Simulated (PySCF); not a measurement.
These are PySCF with B3LYP-D3(BJ)/def2-TZVP // PBE-D3(BJ)/def2-SVP values and carry that method's errors. Gas-phase values, no solvent. B3LYP has the VWN-RPA correlation part, as in Gaussian. 

Reference species: [Ti(CH3)3(Br)] (neutral, multiplicity 1).

| Property | Value |
|---|---|
| coordination number | 4 |
| LUMO | -2.36 eV |
| HOMO–LUMO gap | 5.39 eV |

After one change: the coordination number hardly moves; the LUMO goes up by 0.71 eV; the HOMO–LUMO gap increases by 0.24 eV.

Task: Which change was made? The new species is one of these.
A) [Ti(Br)4]
B) [Ti(CH3)2(Br)2]
C) [Ti(CH3)(Br)3]
D) [Ti(CH3)4]

Result: D, [Ti(CH3)4]
